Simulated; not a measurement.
Correlation energies from several functionals, in hartree. Species: Cd+ [Kr] 4d10 5s1; Re [Xe] 4f14 5d5 6s2; Ac+ [Rn] 7s2; Os3+ [Xe] 4f14 5d5; Ce4+ [Xe]. Method: non-relativistic Kohn-Sham, exchange-only B88, spin-polarised, spherical densities, point nucleus; computed with a radial shooting solver on a logarithmic mesh with Libxc functionals. Every spin shell is full or empty, so the densities are truly spherical. Functionals are evaluated on that one density, not self-consistently.

functional      Cd+       Re      Ac+     Os3+     Ce4+
PW92        -4.5053  -7.6632  -9.2506  -7.6523  -5.4014
Wigner      -2.5016  -3.9428  -4.7464  -3.8654  -2.9145
Chachiyo    -4.4451  -7.5729  -9.1535  -7.5644  -5.3352
PBE         -2.5073  -4.4709  -5.4609  -4.4692  -3.0230
LYP         -2.3915  -3.9884  -4.7843  -3.9615  -2.8306
PW91        -2.7093  -4.8025  -5.8579  -4.8024  -3.2699
AM05        -4.1954  -7.2115  -8.7280  -7.2097  -5.0446
OP (B88)    -2.3238  -3.8954  -4.6890  -3.8798  -2.7616
SCAN        -2.5041  -4.5347  -5.5088  -4.5030  -3.0147
B95         -3.0480  -5.5377  -6.8185  -5.5492  -3.7463
Tao-Mo      -2.4211  -4.3660  -5.3435  -4.3660  -2.9276

Cost: 5 timed runs behind this took 0.31 to 0.46 s of wall time each (median 0.4 s), on one thread (processor not recorded).
